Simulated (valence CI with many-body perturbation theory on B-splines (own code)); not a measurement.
Results of a calculation; reference values are marked as such.
## Db LXXIII: what the settings do

Level of theory: valence CI with perturbative core correlation (CI+MBPT): five valence electrons over a frozen Dirac-Fock core [Ar] 3d10, a basis of 6 s, 6 p, 5 d, 3 f, 1 g functions for each j, with the one-electron correlation potential Σ1, the two-electron term Σ2, the three-electron term Σ3, Breit, model QED; selected CI, second order for the rest, scaled by the run's own slope (own B-spline code, finite nucleus).

The last digits are not significant, and no measured levels were compared; by estimate large intervals hold to a few tenths of a per cent, small ones and those within an open d or f shell to about a per cent. Among the levels kept, up to 430 cm⁻¹ of a level comes from second order outside the variational space, and about a tenth of that is noise between levels of different J, which matters for small intervals.

The reference run has the lowest level (4s^2 4p1/2^2 4p3/2) J=3/2 and an ionisation energy of 5536.24 eV. Its largest variational space holds 9999 state functions.

Levels are named by their leading jj configuration (3d3/2^4 stands for four electrons in 3d with j = 3/2), which in mixed levels can hold well under half, so a name can repeat and another be missing. Letters in brackets count levels of one name in rising energy.

Changed runs:
A. core polarisation of operators on → off
B. QED terms on → off
C. screening of Σ1 on → off
D. Davidson iteration limit 60 → 2 (bad on purpose)

Excitation energies of the reference run in cm⁻¹, and shifts in cm⁻¹:

```
                             Level  Reference  A       B      C     D
        (4s^2 4p1/2^2 4d3/2) J=3/2    2182360  0  +11705   -104     0
        (4s^2 4p1/2^2 4d5/2) J=5/2    3280480  0   +9591    -13  +0.1
        (4s^2 4p1/2 4p3/2^2) J=3/2    5151740  0    -826   +253     0
        (4s^2 4p1/2 4p3/2^2) J=5/2    5215260  0    -679   +251  +0.1
        (4s^2 4p1/2 4p3/2^2) J=1/2    5311040  0    -791   +253     0
        (4s^2 4p1/2^2 4f5/2) J=5/2    5632730  0  +12049   +119  +0.1
        (4s^2 4p1/2^2 4f7/2) J=7/2    5976480  0  +11066   +172  +0.1
        (4s 4p1/2^2 4p3/2^2) J=5/2    6696350  0  +37377   +189  +0.1
        (4s 4p1/2^2 4p3/2^2) J=1/2    6899950  0  +36587   +188     0
        (4s 4p1/2^2 4p3/2^2) J=3/2    6913330  0  +35130   +186  +0.1
(4s^2 4p1/2 4p3/2 4d3/2) J=5/2 [a]    7316210  0  +10963   +149  +0.1
(4s^2 4p1/2 4p3/2 4d3/2) J=3/2 [a]    7330000  0  +11338   +149  +0.2
            Ionisation energy (eV)    5536.24  0   +1.14  +0.06     0
```

No effect on these energies: A.

Run D: The Davidson iterations stopped at their limit.

Time and hardware: 5 timed runs behind this (1 unconverged or failed) lasted 33 to 37 s of wall time each (median 35 s), on one thread of Arm Neoverse V1. The hosts were shared with other jobs.
